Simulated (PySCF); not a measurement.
HKO, charge +1, quartet, at a GFN2-xTB geometry of the parent state (such geometries of metal compounds can be far from the true shape) (a state made from the parent by changing its charge; the spin is typed, not shown lowest).

Input for PySCF:
```python
from pyscf import gto, scf

mol = gto.Mole()
mol.atom = '''
    K    -0.515992   -0.253325   -0.435053
    O     1.047786    0.444316    0.880931
    H     1.421565    1.258641    1.218564
'''
mol.basis = 'sto-3g'
mol.charge = 1
mol.spin = 3
mol.verbose = 4
mol.build()

mf = scf.UHF(mol)
mf.kernel()
```

### Question
What does this run give for the nuclear repulsion energy, <S^2>, HOMO energy, number of basis functions, Mulliken (on the basis functions themselves) charges in atom order?

### Answer

```json
{
  "nuclear_repulsion_energy": "45.0606 Eh",
  "<S^2>": "3.756",
  "HOMO energy": "-6.58 eV",
  "number_of_basis_functions": "19",
  "Mulliken (on the basis functions themselves) charges in atom order": "K1 0.11, O2 0.50, H3 0.40"
}
```

These values belong to the state on which the SCF converged, which isn't shown to be the lowest.
